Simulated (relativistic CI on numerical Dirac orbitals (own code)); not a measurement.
# Sensitivity of the levels of Rn⁶⁵⁺ to α and to the nuclear radius

Computed by Dirac-Coulomb-Breit CI, KLI orbitals optimised for each configuration, derivatives by finite differences, unscaled Slater integrals, QED left out (own radial code, finite nucleus).

Configurations in the expansion (outside the closed core [Ne]): 3s²3p⁶3d³, 3s²3p⁵3d⁴, 3s3p⁶3d⁴, 3p⁶3d⁵, 3s²3p⁶3d²4s, 3s²3p⁶3d²4p, 3s²3p⁶3d²4d, 3s²3p⁵3d³4s. Levels of other configurations are missing.

With x = (α/α₀)² − 1 an excitation energy changes as ω = ω₀ + qx; K = 2q/ω₀ is the relative enhancement. Terms are leading LS components, so labels can repeat. The field-shift factor is F = δν/δ⟨r²⟩ for the transition from the lowest level.

Lowest level 3s²3p⁶3d³ ²D3/2.

| Level | ω₀ (cm⁻¹) | q (cm⁻¹) | K | F (GHz/fm²) |
| --- | --- | --- | --- | --- |
| 3s²3p⁶3d³ ⁴F5/2 | 1120275 | 1.24e+06 | 2.21 | 59.4 |
| 3s²3p⁶3d³ ⁴P3/2 | 1181362 | 1.238e+06 | 2.1 | 59.2 |
| 3s²3p⁶3d³ ²H9/2 | 1210286 | 1.216e+06 | 2.01 | 60.3 |
| 3s²3p⁶3d³ ²G7/2 | 1220261 | 1.232e+06 | 2.02 | 59.8 |
| 3s²3p⁶3d³ ⁴P1/2 | 1236326 | 1.237e+06 | 2 | 58.5 |
| 3s²3p⁶3d³ ²D5/2 | 1484096 | 1.263e+06 | 1.7 | 61.8 |
| 3s²3p⁶3d³ ⁴F7/2 | 2324215 | 2.474e+06 | 2.13 | 119 |
| 3s²3p⁶3d³ ⁴F9/2 | 2370332 | 2.469e+06 | 2.08 | 120 |
| 3s²3p⁶3d³ ⁴P3/2 | 2430196 | 2.487e+06 | 2.05 | 118 |
| 3s²3p⁶3d³ ²H11/2 | 2459014 | 2.455e+06 | 2 | 121 |
| 3s²3p⁶3d³ ²P1/2 | 2459936 | 2.485e+06 | 2.02 | 119 |
| 3s²3p⁶3d³ ⁴P5/2 | 2466154 | 2.474e+06 | 2.01 | 117 |
| 3s²3p⁶3d³ ²F7/2 | 2558945 | 2.467e+06 | 1.93 | 119 |
| 3s²3p⁶3d³ ²F5/2 | 2567039 | 2.492e+06 | 1.94 | 119 |
| 3s²3p⁶3d³ ²D3/2 | 2782204 | 2.504e+06 | 1.8 | 122 |
| 3s²3p⁵3d⁴ ⁴P°3/2 | 2848064 | 247100 | 0.173 | 64.4 |
| 3s²3p⁶3d³ ²G9/2 | 3580050 | 3.717e+06 | 2.08 | 179 |
| 3s²3p⁶3d³ ²P3/2 | 3724446 | 3.727e+06 | 2 | 178 |
| 3s²3p⁶3d³ ²D5/2 | 3826734 | 3.723e+06 | 1.95 | 180 |
| 3s²3p⁵3d⁴ ⁴D°5/2 | 3904167 | 1.483e+06 | 0.76 | 123 |
| 3s²3p⁵3d⁴ ⁴P°1/2 | 3982313 | 1.483e+06 | 0.745 | 120 |
| 3s²3p⁵3d⁴ ²D°3/2 | 3992479 | 1.474e+06 | 0.738 | 123 |
| 3s²3p⁵3d⁴ ⁴F°9/2 | 4005627 | 1.462e+06 | 0.73 | 124 |

At this charge energies of transitions that change n are usually good to better than 1 %, and those within a shell (Δn = 0) to a few per cent.
